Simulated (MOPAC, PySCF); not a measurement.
ortho-carborane, neutral singlet in the gas phase. 

Cartesian coordinates (Å):
```xyz
24

C     -0.7304     1.1490     0.6606
C      0.4867     1.3811    -0.3813
B     -0.5310    -1.5681     0.4143
B      1.0339    -0.9247     1.0017
B     -1.0300     0.8827    -1.0065
B      0.8657     0.8223     1.1947
B     -0.4991    -0.2426     1.5993
B      0.8085    -1.3126    -0.7323
B     -0.8616    -0.8644    -1.1992
B      0.5024     0.2074    -1.6032
B      1.6651     0.1704    -0.2532
B     -1.6617    -0.2056     0.2493
H     -1.1856     2.0453     1.0772
H      0.7560     2.4156    -0.5849
H     -0.9259    -2.6550     0.7246
H      1.7680    -1.5354     1.7232
H     -1.6840     1.6905    -1.5906
H      1.3678     1.5933     1.9530
H     -0.8963    -0.2352     2.7257
H      1.3946    -2.2125    -1.2617
H     -1.4823    -1.4319    -2.0507
H      0.8677     0.5328    -2.6928
H      2.8053     0.4711    -0.4429
H     -2.8340    -0.1735     0.4757
```
Charge 0, multiplicity 1.

All levels are single points at this geometry (B3LYP-D3(BJ)/def2-SVP); Pople sets use spherical d functions. Orbital energies aren't observables, and empty levels follow the basis.

PBE/6-31G* in PySCF gives HOMO (eV) = -7.63.

Question: Estimate the HOMO (eV) from each of these levels: PBE-D3(BJ)/def2-SVP in PySCF; ωB97X-D3(BJ)/def2-SVP in PySCF; B3LYP/6-31G* in PySCF; HF/6-31G* in PySCF; AM1 in MOPAC; PM3 in MOPAC; PM6 in MOPAC; PM7 in MOPAC.

Answer: 
```json
[
 {"level": "PBE-D3(BJ)/def2-SVP in PySCF", "HOMO (eV)": "-7.75"},
 {"level": "ωB97X-D3(BJ)/def2-SVP in PySCF", "HOMO (eV)": "-11.32"},
 {"level": "B3LYP/6-31G* in PySCF", "HOMO (eV)": "-8.60"},
 {"level": "HF/6-31G* in PySCF", "HOMO (eV)": "-11.23"},
 {"level": "AM1 in MOPAC", "HOMO (eV)": "-10.17"},
 {"level": "PM3 in MOPAC", "HOMO (eV)": "-12.33"},
 {"level": "PM6 in MOPAC", "HOMO (eV)": "-10.52"},
 {"level": "PM7 in MOPAC", "HOMO (eV)": "-11.26"}
]
```
